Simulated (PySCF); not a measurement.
# `N#[C][GeH2][GeH2][SiH3]`: 4 charge schemes on one density

CH7Ge2NSi.
Cartesian coordinates in Å at the PBE0-D3(BJ)/def2-SVP level; atoms count from 1:
```
atom  x, y, z in Å
N1     1.6692    2.6847    0.2717
C2     1.7680    1.5325    0.1803
Ge3    1.8178   -0.3913    0.0155
Ge4   -0.4033   -1.0372   -0.7161
Si5   -1.9835    0.3410    0.4164
H6     2.1639   -0.9122    1.4180
H7     2.9520   -0.7072   -0.9694
H8    -0.4769   -0.8560   -2.2432
H9    -0.5904   -2.5311   -0.3894
H10   -1.7601    1.7602    0.0168
H11   -1.7818    0.1917    1.8886
H12   -3.3725   -0.0763    0.0588
```

Density: PBE0/pcSseg-1 (PySCF); schemes: Mulliken, IAO, Hirshfeld and ESP-fitted. Geometry: PBE0-D3(BJ)/def2-SVP, one conformer, isolated molecule. The calculation is non-relativistic, for germanium too.

Tabulate the Mulliken, IAO, Hirshfeld and ESP-fitted charges.

In e; atoms taken as equivalent share a row and are averaged (×n: the atom named and its like, n in all):

| atom | environment | Mulliken | IAO | Hirshfeld | ESP-fitted |
| --- | --- | --- | --- | --- | --- |
| N1 | cyano nitrogen | -0.237 | -0.206 | -0.208 | -0.397 |
| C2 | cyano carbon | -0.179 | -0.130 | -0.045 | +0.193 |
| Ge3 | germanium bonded to C, Ge and 2 H | +0.278 | +0.378 | +0.286 | +0.158 |
| Ge4 | germanium bonded to Ge, Si and 2 H | -0.277 | +0.090 | +0.158 | +0.053 |
| Si5 | SiH3 silicon | +0.385 | +0.316 | +0.224 | +0.199 |
| H6/H7 | Ge–H hydrogen | +0.043 | -0.050 | -0.049 | -0.013 |
| H8/H9 | Ge–H hydrogen | +0.043 | -0.049 | -0.061 | -0.023 |
| H10/H11/H12 | Si–H hydrogen | -0.047 | -0.083 | -0.065 | -0.045 |

Mean size of the charges over all atoms: Mulliken 0.139 e, IAO 0.131 e, Hirshfeld 0.111 e, ESP-fitted 0.100 e. Each set sums to the total charge, 0, to within 0.001 e. The IAO scheme counts the electrons in orthogonalised intrinsic atomic orbitals, a minimal basis polarised so that it spans the occupied orbitals exactly.

Some averages cover members that differ in this geometry: H10/H11/H12, ESP-fitted -0.055 to -0.028 e.

Lowest charge. The schemes don't all agree: Mulliken Ge4 (-0.277); IAO N1 (-0.206); Hirshfeld N1 (-0.208); ESP-fitted N1 (-0.397).

Highest charge. The schemes don't all agree: Mulliken Si5 (+0.385); IAO Ge3 (+0.378); Hirshfeld Ge3 (+0.286); ESP-fitted Si5 (+0.199).

How many electrons does the ESP-fitted scheme count on Ge4?

Z − q = 32 − (+0.053) ≈ 31.946.

Sum the charges by element, for elements with more than one atom.

```tsv
element	atoms	Mulliken	IAO	Hirshfeld	ESP-fitted
Ge	2	+0.001	+0.468	+0.444	+0.211
H	7	+0.031	-0.448	-0.415	-0.206
```

Run time: the PBE0/pcSseg-1 NMR shielding run behind this (12 atoms in its input) needed 30 s of wall time on one thread (processor not recorded).
